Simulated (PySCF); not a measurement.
Compound: Hf(C5H4NH2)Cl3, C5H6Cl3HfN (singlet state).
Bonds: Hf1–C2, Hf1–C4, Hf1–C5, Hf1–C6, Hf1–C7, Hf1–Cl14, Hf1–Cl15, Hf1–Cl16, C2–N3, C2–C4, C2–C7, C4–C5, C5–C6, C6–C7. Hydrogens: H8, H9 on N3; H10 on C4; H11 on C5; H12 on C6; H13 on C7.

NICS is the negative of the GIAO shielding at a point without a nucleus: at the ring centre (0) and 1 Å above and below it (1); zz is the component along the ring normal. Level: GIAO B3LYP/pcSseg-1 (def2-TZVP on Hf) (PySCF, non-relativistic apart from core potentials, gas phase) on the PBE0-D3(BJ)/def2-SVP geometry, one conformer. Atoms past krypton carry core potentials. Spin–orbit coupling is left out although an atom past zinc is present.

Ring bond lengths (Å): C2–C4 1.423, C4–C5 1.424, C5–C6 1.407, C6–C7 1.425, C7–C2 1.423.

Task: What do the NICS probes read (ppm)?

Result: 
```tsv
ring	type	NICS(0)	NICS(1), two faces	NICS(1)zz, two faces	rms pucker (Å)	centre to ring atoms, mean (Å)
C2–C4–C5–C6–C7	5-membered carbocycle	-17.4	-23.7 / -9.8	-22.6 / -24.5	0.01	1.21
```

Task: What do they say, and how far can they be read as aromaticity?

Result: 
- C2–C4–C5–C6–C7: mean NICS(1)zz -23.6 ppm, shielded. C2, C4, C5, C6, C7 have four or more neighbours; no verdict on aromaticity is drawn.

Task: What is the mean of the two in-plane components of NICS at the second NICS(1) probe listed for ring C2–C4–C5–C6–C7, 1 Å off the ring?

Result: The isotropic value is a third of the trace: (3 × -9.8 − (-24.5))/2 = -2.5 ppm.

Task: How do the values depend on the level or the medium?

Result: 
```csv
level,"NICS(0), C2–C4–C5–C6–C7","mean NICS(1)zz, C2–C4–C5–C6–C7"
"B3LYP/pcSseg-1 (def2-TZVP on Hf), gas",-17.4,-23.6
"PBE0/pcSseg-1 (def2-TZVP on Hf), gas",-17.8,-24.8
```

The geometry is the same throughout.

Wall times with 16 atoms in the input: B3LYP/pcSseg-1 Hf:def2-TZVP NMR shielding, 65 s; PBE0/pcSseg-1 Hf:def2-TZVP NMR shielding, 82 s. They ran on one thread of Arm Neoverse V1. The times give a sense of scale, and aren't a controlled comparison. The hosts were shared with other jobs, which can slow a run.
